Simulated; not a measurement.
Basis sets compared for Sb5⁺. Total charge 1; singlet. Geometry PBE0-D4/def2-SVP. The program on 4 threads of AMD EPYC 7R43 on a shared host; times are rough, and most runs start from earlier orbitals.

```xyz
5

Sb    1.304    1.419   -0.918
Sb   -0.719   -1.812    1.713
Sb   -1.033   -0.567   -0.867
Sb   -1.135    2.285   -0.474
Sb    1.582   -1.325    0.546
```

In the def2 sets Sb takes a core potential; there is no spin–orbit coupling. The restricted singlet is unstable towards broken spin symmetry in Hartree–Fock (as tested in another run); at PBE-D4/def2-SVP, PBE-D4/def2-TZVP, PBE0-D4/def2-SVP, PBE0-D4/def2-TZVP this wasn't settled. Another isomer (singlet) lies 1.78 eV lower at PBE0-D4/def2-TZVP; other spin states weren't run for this one.

```csv
level,functions,energy (Eh),HOMO (eV),LUMO (eV),wall time
PBE-D4/def2-SVP,130,-1201.1493,-9.30,-8.43,3.6 s
PBE0-D4/def2-SVP,130,-1201.1782,-10.02,-7.96,7 s
```

Problem. Estimate the rows for PBE-D4/def2-TZVP (with forces), PBE0-D4/def2-TZVP.

Solution. 
```csv
level,functions,energy (Eh),HOMO (eV),LUMO (eV),wall time
PBE-D4/def2-TZVP (with forces),250,-1201.1887,-9.24,-8.38,7.5 s
PBE0-D4/def2-TZVP,250,-1201.2163,-9.94,-7.89,20 s
```
